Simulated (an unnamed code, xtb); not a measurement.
One start relaxed at several levels (xtb for GFN2-xTB, else the unnamed code in def2-TZVP; correlated levels with the program's default frozen cores; the unnamed code runs restricted): [GaH2]+, start shape: linear.

```xyz
3

Ga     0.0000     0.0000     0.0000
H      0.4675     0.9910     1.0431
H     -0.4675    -0.9910    -1.0431
```
Charge +1, spin multiplicity 1.

Bonds are judged by distance (1.2 times the sum of covalent radii, 1.32 for bridging hydrogen, 1.5 where pieces are held stiffly; atoms across a flat four-ring of two O, N, S or halogen bridges, and doubly bridged s-block atoms, are not joined).

| level | first stationary point | lowering from it (kcal/mol) | final structure | point group | Ga–H bonds (Å) | lowest mode (cm⁻¹) | rough cost (core-s, shared machine) |
|---|---|---|---|---|---|---|---|
| GFN2-xTB | minimum | 0.0 | same bonds, linear | D∞h | 1.564 | 242 | - |
| HF | minimum | 0.0 | same bonds, linear | D∞h | 1.526 | 687 | 6 |
| MP2 | minimum | 0.0 | same bonds, linear | D∞h | 1.516 | 689 | 9 |
| CCSD(T) | minimum | 0.0 | same bonds, linear | D∞h | 1.528 | 664 | 30 |
